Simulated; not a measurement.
Values are calculated unless marked as measured or tabulated.
The americium ion Am+, configuration [Rn] 5f7 7s1 (the NIST ground configuration). Level of theory: scalar-relativistic Kohn-Sham, BLYP, spin-polarised, spherical densities, point nucleus; open shells are filled with parallel spins first (spin-orbit coupling, left out, can overturn this in heavy ions) (a radial shooting solver on a logarithmic mesh with Libxc functionals).

Local quantities along the radius. ELF = 1/(1 + alpha^2) is the electron localisation function; alpha = (tau - tau_W)/tau_unif compares the Pauli kinetic energy density with that of the uniform gas (summed over spins). tau is taken from the large components.

```
   r/bohr * ELF (the largest magnitude, 1, reaches the edge; | marks zero)
0.0006209 |                                                      *
0.0008551 |                                                      *
 0.001178 |                                                      *
 0.001609 |                                                      *
 0.002216 |                                                      *
 0.003051 |                                                      *
 0.004202 |                                                      *
 0.005786 |                                                     *
 0.007905 |                                                  *
  0.01089 |                                        *
  0.01499 |                      *
  0.02065 |                   *
  0.02843 |                                *
  0.03884 |                                        *
  0.05349 |                              *
  0.07366 |                  *
   0.1014 |                                 *
   0.1397 |                                  *
   0.1908 |                *
   0.2628 |                                  *
   0.3619 |                                  *
   0.4984 |                *
   0.6864 |                                  *
   0.9453 |                          *
    1.291 |                         *
    1.778 |                             *
    2.449 |                *
    3.373 |          *
    4.645 |                       *
    6.345 |                          *
    8.738 |     *
```

On this mesh the ELF has minima near r = 0.018, 0.074, 0.19, 0.50, 1.1, 3.4 bohr, which separate the shells, and maxima near 0.039 (0.75), 0.12 (0.70), 0.31 (0.72), 0.69 (0.63), 1.8 (0.55), 5.4 (0.52).

The run behind this took 0.54 s of wall time on one thread (processor not recorded).
